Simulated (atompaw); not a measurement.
# Building the PAW (atompaw) potential for californium (PBEsol, scalar-relativistic).

Input for atompaw 4.2.0.5:

```
Cf 98
GGA-PBESOL scalarrelativistic loggrid 2001 logderivrange -2 5 176
7 7 6 5 0 0
7 0 1.75
7 1 0.25
6 2 1
5 3 9
0 0 0
c
c
c
c
c
c
v
c
c
c
c
c
v
c
c
c
v
c
c
2
3.00 2.30 2.05 2.00
y
2.2
n
y
3.65
n
y
0.85
n
custom polynom2 7 10 vanderbiltortho besselshape
bessel
2.55
3.00
3.00
3.00
3.00
3.00
PWSCFOUT
UPFDX 0.0125d0 UPFXMIN -7.d0 UPFZMESH 98.d0
END
```

Command:

```bash
atompaw < Cf.input > Cf.log
```

Output (summary file):

```
Completed calculations for Cf (AE)

 Exchange-correlation type: GGA, Perdew-Burke-Ernzerhof modified (PBEsol)

 Radial integration grid is logarithmic
 r0 =   7.1089769E-05 h =   6.9667973E-03   n =      2001 rmax =   8.0000000E+01

 Scalar relativistic calculation

 AEatom converged in  33 iterations
   nz     =  98.00
   delta  =       1.059948763472E-14

 All Electron Orbital energies:
  n  l      occupancy      energy
  1  0      2.0000000E+00 -9.9810373E+03
  2  0      2.0000000E+00 -1.9130998E+03
  3  0      2.0000000E+00 -4.9289399E+02
  4  0      2.0000000E+00 -1.3036318E+02
  5  0      2.0000000E+00 -3.0020424E+01
  6  0      2.0000000E+00 -4.4561800E+00
  7  0      1.7500000E+00 -3.6726977E-01
  2  1      6.0000000E+00 -1.5485311E+03
  3  1      6.0000000E+00 -3.9330261E+02
  4  1      6.0000000E+00 -9.7958817E+01
  5  1      6.0000000E+00 -1.9695194E+01
  6  1      6.0000000E+00 -2.0265860E+00
  7  1      2.5000000E-01 -9.4018304E-02
  3  2      1.0000000E+01 -3.1588445E+02
  4  2      1.0000000E+01 -6.8493201E+01
  5  2      1.0000000E+01 -9.7044496E+00
  6  2      1.0000000E+00 -1.5879331E-01
  4  3      1.4000000E+01 -3.8308895E+01
  5  3      9.0000000E+00 -6.4349491E-01

 Total energy
   Total                    :   -65875.61420451129379

 ---
 Completed calculations for Cf (SC)

 Exchange-correlation type: GGA, Perdew-Burke-Ernzerhof modified (PBEsol)

 Radial integration grid is logarithmic
 r0 =   7.1089769E-05 h =   6.9667973E-03   n =      2001 rmax =   8.0000000E+01

 Scalar relativistic calculation

 SCatom converged in   4 iterations
   nz     =  98.00
   delta  =       1.557670658551E-14

 Valence Electron Orbital energies:
  n  l      occupancy      energy
   7  0      1.7500000E+00 -3.6726977E-01
   7  1      2.5000000E-01 -9.4018301E-02
   6  2      1.0000000E+00 -1.5879330E-01

 Total energy
   Total                    :   -65875.61420450317382
   Valence                  :    -1045.75330661856674

 PAW parameters:
       lmax =            2
         rc =    3.0060963207262907
        irc =         1530
   rc_shape =    2.3068820884008270
    rc_vloc =    2.0635431404608924
    rc_core =    2.0068299014761815
   Vloc: truncated form - Vps(r)=A.sin(qr)/r for r<rc
   Projector type: improved polynomial pseudization + Vanderbilt ortho.
   Bessel compensation charge shape zeroed at   2.3069E+00

 Number of basis functions     6
 No.   n  nodes  l      Energy         Cp coeff         Occ
  1    7    6    0   -0.3672698E+00  0.2745123E+02  0.1750000E+01
  2  999    7    0    0.2200000E+01  0.8469653E-01  0.0000000E+00
  3    7    5    1   -0.9401830E-01  0.4940274E+02  0.2500000E+00
  4  999    6    1    0.3650000E+01  0.8196673E-03  0.0000000E+00
  5    6    3    2   -0.1587933E+00 -0.9610484E+01  0.1000000E+01
  6  999    4    2    0.8500000E+00 -0.1650308E+00  0.0000000E+00

 Eigenvalues of overlap operator (in the basis of projectors):
    1        9.35514166E-04
    2        1.13900121E-02
    3        2.20976806E-01
    4        8.83297977E+01
    5        3.96035515E+02
    6        5.01769872E+02

 Orbital leakage outside PAW augmentation regions
   orb  is_core?  %out_of_sphere
   1 0    T           0.00
   2 0    T           0.00
   3 0    T          -0.00
   4 0    T          -0.00
   5 0    T           0.00
   6 0    T           0.13
   7 0    F          67.73
   2 1    T           0.00
   3 1    T           0.00
   4 1    T           0.00
   5 1    T           0.00
   6 1    T           2.05
   7 1    F          93.92
   3 2    T          -0.00
   4 2    T          -0.00
   5 2    T           0.00
   6 2    F          44.45
   4 3    T           0.00
   5 3    T           0.96

 Summary of PAW energies
   Total valence energy     :  -1045.75331440407422
   Smooth energy            :      7.78812054317506
   One center               :  -1053.54143494724917
   Smooth kinetic           :      1.16520621794242
   Vloc energy              :      0.10636337132587
   Smooth exch-corr         :    -14.64747072090966
   One-center xc            :  -1029.96962434771740
```

Note: ghost state, extra bound levels that the all-electron valence spectrum of the same l lacks: s at -27.3 eV. A true bound ghost makes a file unfit for plane-wave use.

The run took about 15 s on one core of a shared server CPU.
